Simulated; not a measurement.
Born–Oppenheimer molecular dynamics of H3N + H7OSi2 (14 atoms, charge 1, multiplicity 1). It goes on from the last frame of an earlier run, with new velocities.

These are results of RKS PBE-D4/STO-3G, not measurements.

| Item | Value |
| --- | --- |
| ensemble | NVE (velocity Verlet) |
| time step | 0.5 fs |
| steps asked | 266 |
| starting velocities drawn for | 400 K |
| masses | H 10 u |
| seed | 961157 |

First frame:

```xyz
14
Properties=species:S:1:pos:R:3
N -0.280 0.582 -1.982
H -1.021 1.341 -2.141
H -0.613 -0.280 -2.489
H 0.004 0.226 -0.715
H 0.568 0.920 -2.451
Si -0.398 -1.418 1.041
O 0.416 -0.088 0.220
Si 0.860 1.121 1.413
H 0.773 -2.106 1.653
H -1.098 -2.182 0.025
H -1.475 -0.746 1.894
H 1.223 0.425 2.597
H -0.359 1.750 1.584
H 1.861 2.092 0.869
```

(1) What does the run give?

(2) What happens to the structure?

(3) How do temperature and energy run in time?

Answers

(1) All steps were run.

```json
{
  "steps done": "266",
  "time covered": "133 fs",
  "mean temperature over the second half": "410 K",
  "spread of the potential energy over the second half": "5.3 meV per atom",
  "mean potential energy of the second half above the start": "-1.1 meV per atom"
}
```

The conserved energy stayed within 0.039 meV per atom of its start (net change -0.027 meV per atom), so the integration is sound. A run of 0.13 ps of so small a system gives no equilibrium averages. Limits of this set-up: minimal basis.

(2) The same pairs are bonded in the first frame and the last. Pairs count as bonded within 1.25 times the sum of covalent radii (0.12 Å more for H–H). Another seed would give other details.

(3) 
```
time (fs)  T (K)  potential energy less start (eV)  conserved less start (meV/atom)
        0    400                             0.000                             0.00
        4    396                             0.006                             0.00
        8    475                            -0.117                            -0.04
       12    399                             0.002                            -0.01
       16    336                             0.099                            -0.01
       20    341                             0.092                            -0.01
       24    388                             0.018                            -0.01
       28    452                            -0.082                            -0.03
       32    431                            -0.049                            -0.01
       36    447                            -0.074                            -0.01
       40    505                            -0.163                            -0.03
       44    477                            -0.119                            -0.01
       48    457                            -0.088                            -0.01
       52    464                            -0.099                            -0.01
       56    486                            -0.134                            -0.01
       60    512                            -0.174                            -0.03
       64    449                            -0.076                            -0.01
       68    419                            -0.030                             0.00
       72    480                            -0.124                            -0.02
       76    477                            -0.120                            -0.02
       80    392                             0.012                            -0.01
       84    333                             0.104                             0.00
       88    353                             0.073                            -0.01
       92    388                             0.018                            -0.02
       96    388                             0.019                            -0.01
      100    375                             0.038                            -0.02
      104    349                             0.079                            -0.01
      108    372                             0.043                            -0.01
      112    458                            -0.091                            -0.02
      116    485                            -0.132                            -0.02
      120    465                            -0.101                            -0.02
      124    418                            -0.029                            -0.01
      128    388                             0.019                             0.00
      132    427                            -0.042                            -0.02
```

The run took 5.9 min on 1 thread of AMD EPYC 7B13 (Zen 3) (shared host), peak memory 0.11 GiB.
